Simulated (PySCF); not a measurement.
Predicted microwave data (PBE0/pcSseg-1 in PySCF (dipole) on a GFN2-xTB geometry, gas phase) for one isomer of C10H7OP:

- Rotational constants: A = 1577, B = 621.9, C = 446.1 MHz
- Dipole components: |μa| = 2.65 D, |μb| = 0.42 D, |μc| = 0.00 D
- Inertial defect: 0.00 u·Å²
- κ: -0.69

Question: Which candidate fits, each taken in the one conformer that was computed?
A. `[O:1]=[CH:2][c:3]1[cH:4][cH:5][p:6][c:7]2[cH:8][cH:9][cH:10][cH:11][c:12]12` with O1–C2–C3–C4 180°
B. `[O:1]=[CH:2][c:3]1[cH:4][p:5][c:6]2[cH:7][cH:8][cH:9][cH:10][c:11]2[cH:12]1` with O1–C2–C3–C4 180°
C. `[O:1]=[CH:2][c:3]1[p:4][cH:5][cH:6][c:7]2[cH:8][cH:9][cH:10][cH:11][c:12]12` with O1–C2–C3–P4 180°

Answer: B. It is O=Cc1cpc2ccccc2c1, an asymmetric top, point group Cs. The candidates at the same level (rigid rotor, commonest isotopes):

| SMILES | A (MHz) | B (MHz) | C (MHz) | μa (D) | μb (D) | μc (D) | Δ (u·Å²) | point group | rotor |
| --- | --- | --- | --- | --- | --- | --- | --- | --- | --- |
| O=Cc1pccc2ccccc12 | 1208 | 856.2 | 501.0 | 2.03 | 3.40 | 0.00 | 0.00 | Cs | asymmetric top |
| O=Cc1ccpc2ccccc12 | 1056 | 952.6 | 500.8 | 1.60 | 0.97 | 0.00 | 0.00 | Cs | asymmetric top |
| O=Cc1cpc2ccccc2c1 | 1577 | 621.9 | 446.1 | 2.65 | 0.42 | 0.00 | 0.00 | Cs | asymmetric top |

`O=Cc1ccpc2ccccc12` has B 53 % too high; `O=Cc1pccc2ccccc12` has B 38 % too high. In the right answer the mirror of this Cs structure is the ab plane, so μc vanishes by symmetry. No structure here is proved a minimum.

Cost: 3 timed runs behind this (PBE0/pcSseg-1 NMR shielding; inputs of 19 atoms) took 70 to 77 s of wall time each, on one thread of Arm Neoverse V1 or Arm Neoverse V2 (where recorded). Some hosts were shared with other jobs.
